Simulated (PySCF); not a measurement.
## How exact exchange moves a shielding

Molecule: `COB(O)P`, CH$_{6}$BO$_{2}$P.

Molfile (atoms numbered from 1):
```
CH6BO2P
     RDKit          3D

 11 10  0  0  0  0  0  0  0  0999 V2000
    1.7989    0.1699    0.2955 C   0  0  0  0  0  0  0  0  0  0  0  0
    0.6269    0.9187    0.1149 O   0  0  0  0  0  0  0  0  0  0  0  0
   -0.6059    0.3615   -0.0207 B   0  0  0  0  0  0  0  0  0  0  0  0
   -1.6744    1.1855   -0.1564 O   0  0  0  0  0  0  0  0  0  0  0  0
   -0.9259   -1.5518    0.1061 P   0  0  0  0  0  0  0  0  0  0  0  0
    1.6402   -0.6881    0.9717 H   0  0  0  0  0  0  0  0  0  0  0  0
    2.5648    0.8219    0.7392 H   0  0  0  0  0  0  0  0  0  0  0  0
    2.1821   -0.2092   -0.6667 H   0  0  0  0  0  0  0  0  0  0  0  0
   -1.4023    2.1116   -0.1207 H   0  0  0  0  0  0  0  0  0  0  0  0
   -0.0125   -1.9276   -0.9243 H   0  0  0  0  0  0  0  0  0  0  0  0
   -2.0762   -1.5560   -0.7318 H   0  0  0  0  0  0  0  0  0  0  0  0
  1  2  1  0
  2  3  1  0
  3  4  1  0
  3  5  1  0
  1  6  1  0
  1  7  1  0
  1  8  1  0
  4  9  1  0
  5 10  1  0
  5 11  1  0
M  END
```

GIAO shieldings (ppm, equivalent atoms averaged) in PySCF 2.14.0 with density-fitted response routines on the PBE0-D3(BJ)/def2-SVP geometry, basis pcSseg-2, gas phase, non-relativistic:

| functional | exact exchange (%) | σ(C1) | σ(O2) | σ(O4) | σ(B3) |
| --- | --- | --- | --- | --- | --- |
| BLYP | 0 | 117.4 | 187.0 | 187.8 | 55.9 |
| BP86 | 0 | 121.8 | 190.5 | 188.8 | 59.2 |
| PBE | 0 | 122.0 | 189.0 | 188.3 | 58.5 |
| B3LYP | 20 | 122.9 | 199.8 | 195.7 | 59.8 |
| PBE0 | 25 | 128.3 | 204.6 | 198.3 | 63.2 |
| mPW1PW91 | 25 | 127.7 | 204.6 | 198.3 | 63.1 |
| HF | 100 | 140.7 | 242.5 | 223.7 | 77.4 |

Question: Fit each shielding as a line in the percentage of exact exchange.

Answer: σ(C1) = 120.9 + 0.20 x (rms 2.0 ppm); σ(O2) = 189.5 + 0.54 x (rms 1.4 ppm); σ(O4) = 188.7 + 0.35 x (rms 0.6 ppm); σ(B3) = 57.7 + 0.20 x (rms 1.2 ppm). The functionals also differ in their semilocal parts, which the line can't hold; Hartree–Fock has no correlation at all.

Question: What does the line predict for BHandHLYP (50 %), and what does the run give?

Answer: σ(C1): 130.9 predicted, 130.0 computed; σ(O2): 216.5 predicted, 217.0 computed; σ(O4): 206.2 predicted, 206.9 computed; σ(B3): 67.7 predicted, 65.8 computed ppm.

Run times: 8 timed runs behind this (inputs of 11 atoms) took 17 to 42 s of wall time each (median 28 s), on one thread of Arm Neoverse V1. For example: HF/pcSseg-2 NMR shielding, 17 s; BHandHLYP/pcSseg-2 NMR shielding, 27 s; mPW1PW91/pcSseg-2 NMR shielding, 28 s; PBE0/pcSseg-2 NMR shielding, 28 s; BP86/pcSseg-2 NMR shielding, 39 s; PBE/pcSseg-2 NMR shielding, 42 s. Each time covers all that its run computed. The hosts were shared, so the times are rough.
